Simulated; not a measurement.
Reaction (substitution at a C–Ga bond): `[CH3][GaH][F]` + `NBCl` → `CNBCl` + `[F][GaH2]`

Gas-phase electronic energies from the program, PBE0-D4/def2-TZVP geometries. CCSD(T)/CBS adds triple-zeta CCSD(T) − MP2 to the extrapolated MP2 energy (def2 sets, frozen cores). For Ga outer-core shells are correlated without core-valence functions, which leaves a few kJ/mol of doubt a bond. Scalar relativity is left out up to krypton. One conformer a species, not always the lowest.

```tsv
level	ΔE (eV)
MP2/def2-TZVPP	0.80
MP2/def2-QZVPP	0.82
```

**Question.** What does CCSD(T)/CBS give? (Best estimate.)

**Answer.** Computed: +0.79 eV. The listed levels differ from it by 0.01, 0.03 eV.

Largest T1 diagnostic among the species: 0.014.

In def2-TZVPP, CCSD(T) changes the Hartree–Fock value by +0.09 eV (the triples alone add +0.00 eV) and MP2 changes it by +0.14 eV. Leaving LDA and LC-ωPBE aside and taking each functional with its dispersion term where it has one, the values, not all of them listed here, spread over 0.08 eV, from B97M-V to r2SCAN-D4. LDA lies −0.04 eV from PBE without D4.

CCSD(T)/CBS has its own doubt, a few kJ/mol and more with outer-core shells, so smaller differences from it don't rank the levels.

Wall-clock times of runs on species here (4 to 9 atoms): LC-wPBE/def2-TZVPP single point (2 runs), 1.8 to 1.9 s each; B97M-V/def2-TZVPP single point (4 runs), 4.1 to 11 s each; MP2/def2-QZVPP single point (3 runs), 8 to 36 s each; PBE0-D4/def2-TZVP vibrational analysis (4 runs), 27 s to 2 min each. They ran on 2 to 4 threads (processor not recorded). The program was a development build.
